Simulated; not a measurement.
The numbers below are computed, except where a source is named.
All-electron atom: No69+ in [Ar] 3d10 4s2 4p3. Code: a radial shooting solver on a logarithmic mesh with Libxc functionals. Model: scalar-relativistic Kohn-Sham, r2SCAN, spin-polarised, spherical densities, finite nucleus; open shells are filled with parallel spins first (spin-orbit coupling, left out, can overturn this in heavy ions); meta-GGA in the generalised Kohn-Sham scheme; Fermi nuclear charge, rms radius 5.9 fm (estimated from 0.836 A^(1/3) + 0.57 fm).

Normalised radial functions P(r) = r R(r), r in bohr:

```
   r/bohr * 3d down (the largest magnitude, 3.02, reaches the edge; | marks zero)
0.0004929 *
0.0005558 *
0.0006217 *
0.0007009 *
0.0007903 *
 0.000891 *
0.0009966 *
 0.001124 *
 0.001267 *
 0.001417 *
 0.001598 *
 0.001802 *
 0.002031 *
 0.002272 *
 0.002562 *
 0.002888 *
  0.00323 *
 0.003642 *
 0.004107 *
  0.00463 *
 0.005179 *
 0.005839 *
 0.006584 *
 0.007364 |*
 0.008303 |*
 0.009362 |*
  0.01056 |*
  0.01181 | *
  0.01331 | *
  0.01501 |  *
  0.01679 |   *
  0.01893 |     *
  0.02134 |      *
  0.02406 |        *
  0.02691 |           *
  0.03035 |              *
  0.03421 |                 *
  0.03827 |                     *
  0.04315 |                          *
  0.04865 |                               *
  0.05485 |                                    *
  0.06135 |                                         *
  0.06917 |                                              *
  0.07799 |                                                  *
  0.08724 |                                                     *
  0.09836 |                                                      *
   0.1109 |                                                     *
    0.125 |                                                  *
   0.1399 |                                             *
   0.1577 |                                      *
   0.1778 |                               *
   0.1989 |                       *
   0.2242 |                *
   0.2528 |          *
    0.285 |      *
   0.3188 |   *
   0.3595 | *
   0.4053 |*
   0.4533 *
   0.5111 *
   0.5763 *
   0.6498 *
   0.7268 *
   0.8195 *
```

3d down: eigenvalue -9145.9 eV, 0 radial nodes, <r> = 0.118 bohr, 90 % of the charge inside 0.182 bohr.

Timing: the run behind this took 0.16 s on one thread (processor not recorded).
